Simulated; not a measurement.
Values are calculated unless marked as measured or tabulated.
Lr I, 103 electrons, occupied as [Rn] 5f14 7s2 7p1.

Level of theory: scalar-relativistic Kohn-Sham, Slater X-alpha with alpha = 0.848, spin-polarised, spherical densities, finite nucleus; open shells are filled with parallel spins first (spin-orbit coupling, left out, can overturn this in heavy ions); Fermi nuclear charge, rms radius 5.95 fm (estimated from 0.836 A^(1/3) + 0.57 fm) (a radial shooting solver on a logarithmic mesh with Libxc functionals).

Energy parts (hartree):
part                   energy
total             -37615.2927
kinetic            46749.0922
electron-nucleus  -97446.6282
Hartree            13788.7186
exchange            -706.4753

Orbitals (lengths in bohr, moments of r in powers of bohr):
[
 {"orbital": "1s up", "occ.": "1", "eigenvalue (hartree)": "-5659.006", "<r^4>": "1.043e-07"},
 {"orbital": "1s down", "occ.": "1", "eigenvalue (hartree)": "-5659.006", "<r^4>": "1.043e-07"},
 {"orbital": "2s up", "occ.": "1", "eigenvalue (hartree)": "-1109.362", "<r^4>": "0.00001339"},
 {"orbital": "2s down", "occ.": "1", "eigenvalue (hartree)": "-1109.362", "<r^4>": "0.00001339"},
 {"orbital": "2p up", "occ.": "3", "eigenvalue (hartree)": "-879.5828", "<r^4>": "0.00001395"},
 {"orbital": "2p down", "occ.": "3", "eigenvalue (hartree)": "-879.5827", "<r^4>": "0.00001395"},
 {"orbital": "3s up", "occ.": "1", "eigenvalue (hartree)": "-290.4740", "<r^4>": "0.0004704"},
 {"orbital": "3s down", "occ.": "1", "eigenvalue (hartree)": "-290.4739", "<r^4>": "0.0004704"},
 {"orbital": "3p up", "occ.": "3", "eigenvalue (hartree)": "-228.2057", "<r^4>": "0.0006206"},
 {"orbital": "3p down", "occ.": "3", "eigenvalue (hartree)": "-228.2057", "<r^4>": "0.0006206"},
 {"orbital": "3d up", "occ.": "5", "eigenvalue (hartree)": "-183.4015", "<r^4>": "0.0004878"},
 {"orbital": "3d down", "occ.": "5", "eigenvalue (hartree)": "-183.4015", "<r^4>": "0.0004878"},
 {"orbital": "4s up", "occ.": "1", "eigenvalue (hartree)": "-78.96439", "<r^4>": "0.008973"},
 {"orbital": "4s down", "occ.": "1", "eigenvalue (hartree)": "-78.96432", "<r^4>": "0.008973"},
 {"orbital": "4p up", "occ.": "3", "eigenvalue (hartree)": "-58.68710", "<r^4>": "0.01333"},
 {"orbital": "4p down", "occ.": "3", "eigenvalue (hartree)": "-58.68702", "<r^4>": "0.01333"},
 {"orbital": "4d up", "occ.": "5", "eigenvalue (hartree)": "-41.58305", "<r^4>": "0.01623"},
 {"orbital": "4d down", "occ.": "5", "eigenvalue (hartree)": "-41.58297", "<r^4>": "0.01623"},
 {"orbital": "4f up", "occ.": "7", "eigenvalue (hartree)": "-24.62061", "<r^4>": "0.01579"},
 {"orbital": "4f down", "occ.": "7", "eigenvalue (hartree)": "-24.62054", "<r^4>": "0.01579"},
 {"orbital": "5s up", "occ.": "1", "eigenvalue (hartree)": "-18.63968", "<r^4>": "0.1406"},
 {"orbital": "5s down", "occ.": "1", "eigenvalue (hartree)": "-18.63957", "<r^4>": "0.1406"},
 {"orbital": "5p up", "occ.": "3", "eigenvalue (hartree)": "-12.04586", "<r^4>": "0.2434"},
 {"orbital": "5p down", "occ.": "3", "eigenvalue (hartree)": "-12.04576", "<r^4>": "0.2434"},
 {"orbital": "5d up", "occ.": "5", "eigenvalue (hartree)": "-6.07919", "<r^4>": "0.4565"},
 {"orbital": "5d down", "occ.": "5", "eigenvalue (hartree)": "-6.07902", "<r^4>": "0.4565"},
 {"orbital": "6s up", "occ.": "1", "eigenvalue (hartree)": "-2.79086", "<r^4>": "3.288"},
 {"orbital": "6s down", "occ.": "1", "eigenvalue (hartree)": "-2.79009", "<r^4>": "3.286"},
 {"orbital": "6p up", "occ.": "3", "eigenvalue (hartree)": "-1.25932", "<r^4>": "9.380"},
 {"orbital": "6p down", "occ.": "3", "eigenvalue (hartree)": "-1.25811", "<r^4>": "9.285"},
 {"orbital": "5f up", "occ.": "7", "eigenvalue (hartree)": "-0.64283", "<r^4>": "2.663"},
 {"orbital": "5f down", "occ.": "7", "eigenvalue (hartree)": "-0.64228", "<r^4>": "2.629"},
 {"orbital": "7s up", "occ.": "1", "eigenvalue (hartree)": "-0.26622", "<r^4>": "229.1"},
 {"orbital": "7s down", "occ.": "1", "eigenvalue (hartree)": "-0.23984", "<r^4>": "196.0"},
 {"orbital": "7p up", "occ.": "1", "eigenvalue (hartree)": "-0.08724", "<r^4>": "1278"},
 {"orbital": "7p down", "occ.": "0", "eigenvalue (hartree)": "-0.04256", "<r^4>": "1488"}
]

The highest occupied level is 7p up at -2.374 eV. The spin density at the nucleus is -51.12 e/bohr^3 (1s -0.44, 2s 0.04, 3s 0.08, 4s -0.01, 5s 0.12, 6s -0.42, 7s -50.49). The density falls to 0.001 e/bohr^3 at r = 5.21 bohr. For comparison, the ionisation energy in NIST's Atomic Spectra Database is 4.96 eV (measured). In exact Kohn-Sham theory the highest level is minus the ionisation energy, but local and semilocal functionals leave it too shallow, through self-interaction and a potential that decays too fast; potentials with the right tail come closer. The electron density at the nucleus is 1.78e+07 e/bohr^3 (large components only). Summed over all electrons, <r^2> = 97.40 bohr^2, which gives a Langevin (diamagnetic) susceptibility term of -77.1 x 10^-6 cm^3/mol. Spin moment in Bohr magnetons: 1.

The run behind this needed 0.37 s of wall time on one thread (processor not recorded).
